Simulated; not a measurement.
Species: Te3+. Configuration: [Kr] 4d9.75 5s2 5p1 6p0.25 (fractional occupations, a model configuration).

Method: scalar-relativistic Kohn-Sham, PBE, spin-unpolarised, spherical densities, finite nucleus; Fermi nuclear charge, rms radius 4.7423 fm; computed with a radial shooting solver on a logarithmic mesh with Libxc functionals.

Energy parts (Ry):
total: -13583.43290
kinetic: 14231.57113
electron-nucleus: -32735.67810
Hartree: 5269.53127
exchange-correlation: -348.85720

Orbitals (lengths in bohr, moments of r in powers of bohr; <r^-3> diverges for s and p1/2; r(max) is where P^2 peaks):
orbital,occ.,eigenvalue (Ry),<r^2>,<r^4>,<r^-3>,r(max)
1s,2,-2327.135,0.001048,2.872e-06,-,0.01794
2s,2,-359.0608,0.01694,0.0004926,-,0.1014
2p,6,-322.6033,0.01340,0.0003555,5395,0.08123
3s,2,-73.50936,0.1186,0.02140,-,0.2926
3p,6,-61.65658,0.1189,0.02253,1021,0.2862
3d,10,-43.73490,0.1043,0.01992,140.6,0.2378
4s,2,-14.60472,0.6582,0.6389,-,0.7006
4p,6,-10.92348,0.7635,0.8893,195.2,0.7372
4d,9.75,-5.54698,1.075,1.972,19.97,0.8081
5s,2,-3.26754,4.031,23.65,-,1.712
5p,1,-2.43208,5.415,43.41,25.66,1.957
5d,0,-1.38609,10.54,168.2,1.902,2.676
6s,0,-1.28993,18.35,464.7,-,3.874
6p,0.25,-1.04207,24.47,825.3,6.756,4.505

The highest occupied level is 6p at -14.178 eV. The configuration is held as typed, so some empty levels lie below it. The electron density at the nucleus is 2.35e+05 e/bohr^3 (large components only). The density falls to 0.001 e/bohr^3 at r = 3.72 bohr. Summed over all electrons, <r^2> = 38.08 bohr^2, which gives a Langevin (diamagnetic) susceptibility term of -30.2 x 10^-6 cm^3/mol.

The calculation behind this took 0.18 s of wall time on one thread (processor not recorded).
